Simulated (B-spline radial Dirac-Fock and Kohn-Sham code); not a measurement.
## 2s emission of No⁺

System: No⁺, configuration [Rn] 5f14 6d1 (an excited configuration).

The run's input, task.json:

```json
{"items": [{
  "Z": 102,
  "q": 1,
  "cfg": [[1, 0, 2], [2, 0, 2], [2, 1, 6], [3, 0, 2], [3, 1, 6], [3, 2, 10], [4, 0, 2], [4, 1, 6], [4, 2, 10], [4, 3, 14], [5, 0, 2], [5, 1, 6], [5, 2, 10], [5, 3, 14], [6, 0, 2], [6, 1, 6], [6, 2, 1]],
  "A": 259,
  "rrms": 5.8989,
  "do": ["binding", "quiet", "decay"],
  "holes": ["K", "L1", "L2", "L3", "M1", "M2", "M3", "M4", "M5", "N1", "N2", "N3", "N4", "N5", "N6", "N7"]
}]}
```

Run with: `python xray_run.py task.json out`

Calculated with an atomic code on a B-spline grid, using a relativistic independent-particle model: LDA orbitals of the hole state, radiative multipoles to third order, Auger rates from the Coulomb interaction with a continuum orbital, Dirac-Fock energies.

| line | multipole | energy (eV) | width (meV) | share (%) |
| --- | --- | --- | --- | --- |
| L1-L3 | E1 | 7380.6 | 418 | 9.90 |
| Lβ4 (L1-M2) | E1 | 21992.3 | 1550 | 36.7 |
| Lβ3 (L1-M3) | E1 | 23519.1 | 977 | 23.2 |
| L1-M4 | E2 | 24200.5 | 88.9 | 2.11 |
| L1-M5 | E2 | 24486.1 | 131 | 3.11 |
| Lγ2 (L1-N2) | E1 | 27335.9 | 429 | 10.2 |
| Lγ3 (L1-N3) | E1 | 27757.4 | 333 | 7.89 |
| L1-N4 | E2 | 28082.2 | 16.3 | 0.388 |
| L1-N5 | E2 | 28156.2 | 26.4 | 0.627 |
| L1-N7 | E3 | 28605.6 | 0.510 | 0.0121 |
| L1-O2 | E1 | 28825.2 | 116 | 2.75 |
| Lγ4 (L1-O3) | E1 | 28934.0 | 91.9 | 2.18 |
| L1-O4 | E2 | 29063.9 | 3.39 | 0.0804 |
| L1-O5 | E2 | 29080.1 | 5.54 | 0.131 |
| L1-P2 | E1 | 29191.1 | 19.5 | 0.461 |
| L1-P3 | E1 | 29208.3 | 13.1 | 0.311 |

The listed lines hold 100.0 % of the radiative rate. The radiative width is 4.22 eV in the length form and 4.26 eV in the velocity form; the two differ because the transition energies are not eigenvalue differences of the potential that gave the orbitals.
